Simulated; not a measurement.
`[CH3][Ti-]1([Cl])([Cl])[O]C=CC=[O+]1` + H₂O → `[CH3][Ti]([OH])([Cl])[Cl]` + `O=C/C=C\O` at 600 K and 1 bar (formal hydrolysis of a Ti–O bond).

Computed with an electronic-structure code on PBE0-D4/def2-TZVP structures; ΔE is electronic, products minus reactants. CBS: MP2 limit from def2 TZ/QZ plus the TZ coupled-cluster correction, frozen cores. This one scheme is used for every species. For Ti outer-core shells are correlated without core-valence functions, which leaves a few kJ/mol of doubt a bond. Scalar relativity is left out up to krypton. Each species was taken in one conformer, which may not be the lowest.

```json
{"species": "`[CH3][Ti-]1([Cl])([Cl])[O]C=CC=[O+]1`", "CCSD(T)/CBS energy (Eh)": "-2074.82189", "H − E (kJ/mol)": "349.7", "S (J/(mol·K))": "597.8"}
{"species": "H₂O", "CCSD(T)/CBS energy (Eh)": "-76.37941", "H − E (kJ/mol)": "76.8", "S (J/(mol·K))": "212.8"}
{"species": "`[CH3][Ti]([OH])([Cl])[Cl]`", "CCSD(T)/CBS energy (Eh)": "-1884.30053", "H − E (kJ/mol)": "200.3", "S (J/(mol·K))": "491.8"}
{"species": "`O=C/C=C\\O`", "CCSD(T)/CBS energy (Eh)": "-266.88308", "H − E (kJ/mol)": "222.3", "S (J/(mol·K))": "356.1"}
```

H − E and S are ideal-gas, rigid-rotor, harmonic terms from PBE0-D4/def2-TZVP, for one conformer and one mirror image of each species. 1 Eh = 2625.50 kJ/mol, R = 8.31446 J/(mol·K).

By hand: ΔE, ΔH, ΔS and ΔG.

ΔE = (-1884.30053) + (-266.88308) − (-2074.82189) − (-76.37941) = 0.01769 Eh = 46.4 kJ/mol. Δ(H − E) = 200.3 + 222.3 − 349.7 − 76.8 = -3.9, so ΔH = 42.5 kJ/mol. ΔS = 491.8 + 356.1 − 597.8 − 212.8 = 37.3 J/(mol·K). ΔG = 42.5 − 600 × (37.3)/1000 = 20.1 kJ/mol.

By hand: the equilibrium constant, and the temperature at which ΔG would vanish if ΔH and ΔS stayed fixed.

log₁₀ K = −ΔG/(RT ln 10) = -1.7. ΔG = 0 at ΔH/ΔS = 1139 K.

TΔS isn't small against ΔH here. A doubt of 5 kJ/mol in ΔE shifts log₁₀ K by 0.4 here. Other conformers and mirror images would add mixing entropy, several J/(mol·K) or more a flexible species. Modes under 60 cm⁻¹, often nearly free rotors, make the harmonic entropy too high. These are equilibria of isolated gas molecules and say nothing of rates. Largest T1 diagnostic: 0.023 (customary marks: 0.02 for closed shells, 0.045 for open ones).

Wall times of runs on species here (3 to 15 atoms): PBE0-D4/def2-TZVP relaxation (4 runs), 0.8 to 58 s each on 2 to 5 threads, plus one NVIDIA H100 GPU for one of the runs; PBE0-D4/def2-TZVP vibrational analysis (4 runs), 0.8 s to 4.3 min each on 2 to 5 threads, plus one NVIDIA H100 GPU for one of the runs. They ran on AMD EPYC 7R13 or Intel Xeon Platinum 8488C (where recorded). Some hosts and some GPUs were shared, so the times are rough. The program was a development build.
